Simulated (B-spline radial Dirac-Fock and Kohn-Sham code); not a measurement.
**Scattering functions of Zn²⁺**

System: Zn²⁺, [Ar] 3d9 4s1 (not the ground configuration).

Input of the calculation (task.json; shells as n, l, electrons):

```json
{"items": [{
  "Z": 30,
  "q": 2,
  "cfg": [[1, 0, 2], [2, 0, 2], [2, 1, 6], [3, 0, 2], [3, 1, 6], [3, 2, 9], [4, 0, 1]],
  "A": 64,
  "rrms": 3.9283,
  "do": ["scatter"],
  "s": [0.0, 0.05, 0.1, 0.15, 0.2, 0.25, 0.3, 0.35, 0.4, 0.45, 0.5, 0.6, 0.7, 0.8, 0.9, 1.0, 1.1, 1.2, 1.4, 1.6, 1.8, 2.0, 2.5, 3.0, 3.5, 4.0, 5.0, 6.0],
  "pz": [0, 0.1, 0.13, 0.18, 0.23, 0.31, 0.41, 0.55, 0.72, 0.96, 1.3, 1.7, 2.2, 3.0, 3.9, 5.2, 6.9, 9.2, 12.0, 16.0, 22.0],
  "hv_scatter": [1000, 10000, 20000, 30000, 50000, 100000, 200000, 1000000]
}]}
```

Run with: `python xray_run.py task.json out`

The computed values come from a B-spline atomic structure program: Dirac-Fock densities. f₀ is the Fourier transform of the spherical electron density, S the Waller-Hartree incoherent function, and s = sin θ/λ.

```
s (Å⁻¹)      f₀       S
      0  28.000   0.000
   0.05  27.672   0.426
    0.1  26.761   1.479
   0.15  25.437   2.766
    0.2  23.882   4.075
   0.25  22.231   5.374
    0.3  20.567   6.660
   0.35  18.939   7.908
    0.4  17.383   9.094
   0.45  15.923  10.207
    0.5  14.578  11.248
    0.6  12.271  13.129
    0.7  10.475  14.772
    0.8   9.131  16.191
    0.9   8.146  17.398
      1   7.423  18.416
    1.1   6.881  19.275
    1.2   6.454  20.007
    1.4   5.776  21.201
    1.6   5.183  22.157
    1.8   4.613  22.955
      2   4.068  23.629
    2.5   2.911  24.871
      3   2.137  25.650
    3.5   1.678  26.152
      4   1.414  26.504
      5   1.140  26.995
      6   0.964  27.333
```

f₀ starts at the number of electrons, 28, and has fallen to half at s ≈ 0.53 Å⁻¹. The sum of ⟨r²⟩ over the electrons is 18.15 bohr².
